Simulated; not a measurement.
Neutral phosphorus, 15 electrons, occupied as [Ne] 3s1.5 3p3 4p0.5 (fractional occupations, a model configuration). All-electron calculation, Dirac Kohn-Sham, SOGGA, spin-unpolarised, spherical densities, finite nucleus; open shells fill j = l - 1/2 first; Fermi nuclear charge, rms radius 3.1889 fm. Program: a radial shooting solver on a logarithmic mesh with Libxc functionals.

Normalised radial functions P(r) = r R(r) (large component), r in bohr:

```
   r/bohr * 4s1/2 (the largest magnitude, 0.374, reaches the edge; | marks zero)
 0.006008                             |*
 0.008077                             |*
  0.01077                             | *
  0.01448                             | *
  0.01932                             | *
  0.02597                             |  *
  0.03464                             |  *
  0.04658                             |   *
  0.06212                             |  *
  0.08352                             |  *
   0.1114                             | *
   0.1498                            *|
   0.2014                          *  |
   0.2686                       *     |
   0.3611                      *      |
   0.4816                        *    |
   0.6475                             *
   0.8636                             |      *
    1.161                             |          *
    1.549                             |          *
    2.082                             |   *
    2.777                     *       |
    3.733         *                   |
    4.979  *                          |
    6.695  *                          |
    9.001       *                     |
    12.01               *             |
    16.14                        *    |
    21.53                            *|
    28.94                             *
```

4s1/2 (empty): eigenvalue -1.484 eV, 3 radial nodes at r = 0.138, 0.640, 2.30 bohr, <r> = 7.40 bohr, 90 % of the charge inside 11.3 bohr.

Time and hardware: the calculation behind this needed 0.17 s on one thread (processor not recorded).
